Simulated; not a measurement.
A made-up structure of CH4BNS, closed shell:

```xyz
8
angstrom
N -0.5706 1.0625 -0.3923
B 0.3442 0.3717 0.3744
C 0.4154 -1.2031 0.2259
S -0.5256 -2.0635 -0.7682
H -1.1791 0.5692 -1.0316
H -0.6904 2.0595 -0.3690
H -1.0173 -2.9512 -1.6736
H 1.1425 -1.7519 0.8292
```

It is relaxed with PBE-D4/def2-SVP and then PBE0-D4/def2-TZVP. Atoms count as bonded within 1.22 times the sum of their covalent radii (H–H: 0.88 Å). The end point is not checked to be a true minimum.

Does its bonding change? (Judge from chemistry; the calculation decides.)

By the calculation: No: no bond forms or breaks.

Where it ends: The first stage lowers the energy by 4.35 eV in 19 steps. It ends as CH₄BNS ([NH2][B][CH][SH]):
N1  (-0.664, 1.220, -0.315)
B2  (-0.219, -0.047, -0.097)
C3  (0.201, -1.358, 0.109)
S4  (-0.755, -2.587, -0.731)
H5  (-1.423, 1.631, 0.204)
H6  (-0.289, 1.817, -1.034)
H7  (0.093, -2.896, -1.733)
H8  (0.976, -1.686, 0.791)
(Å)

Labels in which every atom is bracketed show which atoms are joined, not bond orders.

For scale, one of the runs: PBE0-D4/def2-TZVP relaxation, 154 basis functions, launched by `dft run in.yaml --threads 2 --pin off --events-out ev --progress --plain --max-ram 4352MiB`. Hardware: 2 CPU threads of an Arm Neoverse V2, shared host. Wall time about 31 s.
